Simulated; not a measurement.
Born–Oppenheimer molecular dynamics of C₂H₇NSi₂ (12 atoms, charge 0, multiplicity 1). It starts from a relaxed structure.

These are results of RHF/STO-3G, not measurements.

```json
{"ensemble": "NVT, Nosé–Hoover chain", "time step": "1 fs", "steps asked": "266", "set temperature": "500 K", "thermostat": "time constant 300 fs, chain length 5", "seed": "47509"}
```

First frame:

```xyz
12
Properties=species:S:1:pos:R:3
N -1.753 1.339 1.080
C -0.926 0.216 0.784
C -1.051 -1.057 0.506
Si 0.635 -0.525 0.344
Si 1.668 -0.174 -1.619
H -2.636 1.042 1.520
H -1.284 1.985 1.730
H -1.833 -1.793 0.448
H 1.533 -0.801 1.418
H 2.568 0.926 -1.525
H 2.424 -1.319 -1.999
H 0.732 0.104 -2.653
```

Q: What does the run give?

A: The run went to its last step.

```yaml
steps_done: 266
time_covered: 266 fs
mean_temperature_over_the_second_half: 300 K
spread_of_the_potential_energy_over_the_second_half: 5.3 meV per atom
mean_potential_energy_of_the_second_half_above_the_start: 28.9 meV per atom
```

The conserved energy stayed within 1.2 meV per atom of its start (net change 0.63 meV per atom), so the integration is sound. The mean temperature of the second half is 40 % below the set value. A run of 0.27 ps of so small a system gives no equilibrium averages. Limits of this set-up: minimal basis.

Q: What happens to the structure?

A: The same pairs are bonded in the first frame and the last. Pairs count as bonded within 1.25 times the sum of covalent radii (0.12 Å more for H–H). The details hang on the random start.

Q: How do temperature and energy run in time?

A: 
```csv
time (fs),T (K),potential energy less start (eV),conserved less start (meV/atom)
0.0,500,0.000,0.00
8.0,212,0.380,0.61
16.0,263,0.314,0.69
24.0,310,0.256,0.81
32.0,178,0.429,0.87
40.0,268,0.307,0.41
48.0,309,0.255,0.36
56.0,192,0.408,0.48
64.0,234,0.360,0.81
72.0,262,0.328,1.01
80.0,246,0.345,0.53
88.0,275,0.307,0.29
96.0,304,0.273,0.32
104.0,265,0.330,0.60
112.0,254,0.351,0.90
120.0,290,0.308,0.80
128.0,290,0.309,0.61
136.0,269,0.338,0.43
144.0,337,0.254,0.33
152.0,323,0.283,0.75
160.0,213,0.435,1.14
168.0,305,0.317,0.87
176.0,291,0.337,0.47
184.0,286,0.346,0.36
192.0,311,0.322,0.56
200.0,213,0.459,0.89
208.0,192,0.491,0.96
216.0,358,0.282,0.76
224.0,323,0.333,0.52
232.0,376,0.268,0.25
240.0,374,0.285,0.60
248.0,240,0.472,1.13
256.0,314,0.385,1.11
264.0,353,0.337,0.72
```

Run time: 11 min on 1 thread of Intel(R) Xeon(R) Processor @ 2.50GHz (Skylake/Cascade Lake) (shared host), peak memory 0.098 GiB.
